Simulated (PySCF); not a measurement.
Computed shifts of a molecule C₃H₆BFO, HF/pcSseg-1 (PySCF), GIAO, gas phase, equivalent atoms averaged, in ppm (number of nuclei): ¹⁹F: -257.1 (1). ¹³C: 73.0 (1), 69.4 (1), 17.7 (1). ¹H: 4.90 (2), 4.52 (2), 1.98 (2). References: ¹⁹F against CFCl3 (σ = 238.5 ppm); ¹³C against TMS (σ = 192.6 ppm); ¹¹B against BF3 (σ = 102.7 ppm); ¹⁷O against H2O (σ = 333.0 ppm); ¹H against TMS (σ = 31.99 ppm), references at their B3LYP-D3(BJ)/def2-TZVP geometries, non-relativistic. Geometry: B3LYP-D3(BJ)/def2-SVP. One conformer was computed; it need not be the lowest.

**Question.** Which molecule gave these data?
A) FCB1CCO1
B) OB(F)C1CC1
C) OC1CB(F)C1
D) CB1OC[C@H]1F

**Answer.** A, FCB1CCO1
